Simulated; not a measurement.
Task: All-electron atom: the mendelevium ion Md46+ in [Kr] 4d10 4f9. All-electron calculation, scalar-relativistic Kohn-Sham, PBEsol, spin-polarised, spherical densities, finite nucleus; open shells are filled with parallel spins first (spin-orbit coupling, left out, can overturn this in heavy ions); Fermi nuclear charge, rms radius 5.89 fm (estimated from 0.836 A^(1/3) + 0.57 fm). Program: a radial shooting solver on a logarithmic mesh with Libxc functionals. Some entries of the table are withheld. Estimate them.

orbital  occ.  eigenvalue (eV)  r(max) (bohr)  <1/r> (bohr^-1)
1s down     1        -148117.6       0.006778            146.7
1s up       1        -148117.6       0.006778            146.7
2s up       1        -30298.61        0.04155            34.66
2s down     1        -30298.21        0.04155            34.66
2p up       3        -24632.09        0.03659            27.27
2p down     3        -24631.69        0.03659            27.28
3s up       1        -9270.151         0.1183            12.68
3s down     1        -9261.879         0.1183            12.69
3p up       3        -7725.359         0.1234            10.65
3p down     3        -7716.258         0.1234            10.66
3d up       5        -6581.785         0.1013            9.754
3d down     5        -6574.589         0.1013            9.763
4s up       1              (1)         0.2587            5.737
4s down     1              (2)         0.2588            5.728
4p up       3        -3231.306         0.2791              (3)
4p down     3        -3220.535         0.2793              (4)
4d up       5              (5)         0.2785            4.533
4d down     5              (6)         0.2787            4.524
4f up       7        -2364.804         0.2322            4.237
4f down     2        -2352.076         0.2326            4.230

Result: 
(1) 4s up eigenvalue (eV): -3756.333
(2) 4s down eigenvalue (eV): -3744.482
(3) 4p up <1/r> (bohr^-1): 4.961
(4) 4p down <1/r> (bohr^-1): 4.952
(5) 4d up eigenvalue (eV): -2786.140
(6) 4d down eigenvalue (eV): -2775.453

The calculation behind this needed 0.2 s on one thread (processor not recorded).
